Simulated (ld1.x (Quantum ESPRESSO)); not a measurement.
radon (Rn), TM: configuration errors across variants

```json
{"Element": "Rn (Z = 86)", "Generator": "ld1.x (Quantum ESPRESSO) 7.5", "Type": "norm-conserving Troullier–Martins (Kleinman–Bylander form)", "Functional": "PBE", "Relativity": "scalar-relativistic", "Frozen core": "[Xe] 4f14 5d10", "Valence charge": "8", "Reference configuration": "6s2 6p6", "Partial waves": "6p (bound): rc 1.60 bohr; 6d channel at 0.05 Ry: rc 1.55 bohr; 6s (bound): rc 1.45 bohr", "Local potential": "the s channel", "Core correction": "none"}
```

All-electron excitation energies from the reference (eV): (1) 6s2 6p5 11.750; (2) 6s2 6p4 32.132; (3) 6s2 6p3 61.837; (4) 6s2 6p5.5 4.846; (5) 6s1 6p6 26.724; (6) 6s2 6p2 101.425.

A true bound ghost makes a file unfit for plane-wave use even where its test errors are small: the radial tests pick states by their node count and pass the ghost by.

Errors AE − PS in meV (a dash: test not solved or not reliable):

| change | (1) | (2) | (3) | (4) | (5) | (6) | bound ghosts |
| --- | --- | --- | --- | --- | --- | --- | --- |
| base | -6.1 | -22 | -57 | -2.3 | +20 | -116 | d |
| core correction a·sin(br)/r model core inside 0.60 bohr | -6.4 | -26 | -81 | -2.4 | -27 | -210 | d |
| core correction a·sin(br)/r model core inside 0.76 bohr | -6.4 | -26 | -81 | -2.4 | -27 | -209 | d |
| core correction a·sin(br)/r model core inside 0.96 bohr | -6.4 | -26 | -81 | -2.4 | -27 | -209 | d |
| core correction a·sin(br)/r model core inside 1.10 bohr | -6.4 | -26 | -81 | -2.4 | -27 | -209 | d |
| core correction a·sin(br)/r model core inside 1.26 bohr | -6.4 | -26 | -81 | -2.4 | -27 | -209 | d |
| core correction a·sin(br)/r model core inside 1.58 bohr | -6.5 | -27 | -83 | -2.4 | -28 | -215 | d |
| core correction a·sin(br)/r model core inside 1.72 bohr | -7.0 | -30 | -93 | -2.4 | -25 | -238 | d |

Give the same row for: core correction a·sin(br)/r model core inside 1.42 bohr.

-6.4, -26, -81, -2.3, -28, -208; bound ghosts: d.

Run times: 9 timed runs behind this needed 1.6 to 2.2 s of wall time each (median 1.6 s), on one thread (processor not recorded).
